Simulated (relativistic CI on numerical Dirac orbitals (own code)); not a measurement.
**Fl: what numerical and physical settings do to a radial Dirac CI calculation**

Reference input:

```
atom Fl  Z=114  charge=0  electrons=114
nucleus A=290  rms_radius_fm=6.1036
hamiltonian dirac-coulomb  breit=on  qed=on  c_scale=1
orbitals kli  potential=per-configuration
slater_scale 1
correlation none
mixing on
grid step=0.0125 r_max=323.6
scf mixing=0.4 start=green max_iterations=150 tolerance=2e-08 node_fill=0.05
configurations
  [Rn] 5f14 6d10 7s2 7p2
  [Rn] 5f14 6d10 7s2 7p 7d
end
```

Computed lowest total energy -49569.55393 Ha, first excitation 26659.1 cm⁻¹, 26 SCF steps. Runs with settings changed; * marks those that are bad on purpose (the QED terms keep the true α when c is scaled):

| Changed | Outcome | Lowest level | ΔE (Ha) | First excitation (cm⁻¹) | SCF steps | Message |
| --- | --- | --- | --- | --- | --- | --- |
| QED terms off | converged | 7p2 3P_0 | -60.7 | 26725.3 | 26 |  |
| node fill of the KLI weights 0, speed of light × 2 | converged | 7p2 3P_0 | 5690 | 2093.5 | 24 |  |
| grid step 0.02, Slater scale 0.5 | converged | 7p2 3P_0 | -0.00205 | 28624.0 | 26 |  |
| Breit term off | converged | 7p2 3P_0 | -85.7 | 27395.0 | 26 |  |
| iteration limit 2 * | not converged |  |  |  | 2 | SCF of 1s2 2s2 2p6 3s2 3p6 3d10 4s2 4p6 4d10 4f14 5s2 5p6 5d10 5f14 6s2 6p6 6d10 7s2 7p2 did not converge |
| node fill of the KLI weights 50 * | converged | 7p2 3P_0 | 1.78 | 45795.6 | 29 |  |

With so few configurations and no correlation, terms lie too far apart (by 10 to 50 % near neutrality), their order can be wrong, and levels of other configurations are missing.
